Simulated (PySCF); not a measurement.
Job file and geometry (Å, from GFN2-xTB) of an NMR shielding run on `InChI=1S/C4H13B2NO/c1-8-4-2-3-7(5)6/h2-6H2,1H3`, GIAO PBE0/pcSseg-1 NMR shielding, non-relativistic, gas phase (PySCF); density fitting, a coarse starting grid and PySCF grid level 2 are the driver's defaults:

```
$ OMP_NUM_THREADS=1 python probes_run.py task.json out

{"job": {"kind": "nmr", "xc": "PBE0", "basis": "pcSseg-1"}, "charge": 0, "multiplicity": 1}
B     -1.821214     1.085266    -1.078779
N     -1.915094     0.215289     0.027719
B     -2.685194    -0.969916     0.013414
C     -1.163556     0.527838     1.242975
C      0.141766    -0.269093     1.320371
C      1.124122     0.114423     0.219808
O      2.269536    -0.698924     0.340246
C      3.235401    -0.439475    -0.643274
H     -2.368338     0.811655    -2.073097
H     -1.205102     2.079175    -0.987156
H     -2.746957    -1.632169     0.978871
H     -3.267521    -1.261566    -0.955350
H     -1.773377     0.284813     2.117349
H     -0.936668     1.596488     1.265481
H      0.617525    -0.098857     2.287239
H     -0.074684    -1.334842     1.232055
H      1.405513     1.176362     0.310012
H      0.660451    -0.028634    -0.769804
H      2.836364    -0.614710    -1.650687
H      4.062312    -1.122008    -0.457237
H      3.595793     0.595830    -0.585924
```

Problem. What does the program print?

Solution. 
```
coarse grid: 16728 points
cycle   1  E = -339.3650095108  dE =  7.067e-01  |g| = 5.632e-01  |ddm| = 3.751e+00
cycle   2  E = -339.3140682080  dE =  5.094e-02  |g| = 7.890e-01  |ddm| = 1.207e+00
cycle   3  E = -339.4301023387  dE = -1.160e-01  |g| = 7.855e-02  |ddm| = 7.636e-01
cycle   4  E = -339.4311517538  dE = -1.049e-03  |g| = 2.728e-02  |ddm| = 6.586e-02
cycle   5  E = -339.4313222671  dE = -1.705e-04  |g| = 7.191e-03  |ddm| = 2.558e-02
cycle   6  E = -339.4313336332  dE = -1.137e-05  |g| = 1.994e-03  |ddm| = 6.609e-03
cycle   7  E = -339.4313344098  dE = -7.766e-07  |g| = 6.287e-04  |ddm| = 1.537e-03
final grid: 159288 points
cycle   8  E = -339.4871003777  dE = -6.134e-05  |g| = 1.177e-02  |ddm| = 3.389e-02
cycle   9  E = -339.4870787005  dE =  2.168e-05  |g| = 1.612e-02  |ddm| = 1.850e-02
cycle  10  E = -339.4871293109  dE = -5.061e-05  |g| = 1.728e-03  |ddm| = 1.093e-02
cycle  11  E = -339.4871299562  dE = -6.453e-07  |g| = 2.600e-04  |ddm| = 1.601e-03
cycle  12  E = -339.4871299707  dE = -1.452e-08  |g| = 8.130e-05  |ddm| = 2.828e-04
cycle  13  E = -339.4871299722  dE = -1.435e-09  |g| = 3.546e-05  |ddm| = 9.836e-05
cycle  14  E = -339.4871299724  dE = -2.563e-10  |g| = 6.734e-06  |ddm| = 2.608e-05
converged SCF energy = -339.4871299724

GIAO shielding tensors (ppm)
atom      isotropic    diamagn.    paramagn.     s11        s22        s33       span
  0 B       45.944     197.793    -151.848      5.304     28.215    104.314     99.009
  1 N       49.798     323.946    -274.148   -119.245     16.787    251.853    371.098
  2 B       45.094     196.443    -151.349      2.879     25.087    107.316    104.437
  3 C      127.087     248.000    -120.914    102.626    114.363    164.271     61.646
  4 C      147.897     249.388    -101.491    137.025    140.892    165.774     28.749
  5 C      112.042     250.218    -138.176     77.316     92.614    166.196     88.880
  6 O      311.942     396.121     -84.179    286.947    307.830    341.050     54.104
  7 C      125.419     243.693    -118.274     95.000     97.627    183.631     88.631
  8 H       26.175      31.558      -5.384     24.429     26.708     27.387      2.958
  9 H       26.320      31.991      -5.671     22.413     26.704     29.842      7.429
 10 H       25.938      30.755      -4.817     22.023     26.441     29.351      7.327
 11 H       26.102      30.752      -4.651     24.285     26.488     27.532      3.246
 12 H       27.745      30.548      -2.803     23.868     26.897     32.470      8.601
 13 H       28.188      31.802      -3.614     25.271     27.420     31.874      6.603
 14 H       29.744      31.858      -2.115     25.675     28.808     34.748      9.073
 15 H       29.950      33.251      -3.300     26.125     29.767     33.959      7.835
 16 H       28.391      33.634      -5.243     24.820     28.770     31.584      6.764
 17 H       28.375      35.238      -6.864     23.994     28.001     33.129      9.135
 18 H       28.431      29.666      -1.236     24.900     26.153     34.239      9.338
 19 H       27.799      27.476       0.323     23.772     25.287     34.337     10.564
 20 H       28.370      28.575      -0.205     24.861     25.911     34.339      9.478
```

Size and cost of the density-fitted run: 201 basis functions, 52 s wall time on 1 thread of an Arm Neoverse V1, shared host; peak memory 0.79 GiB.
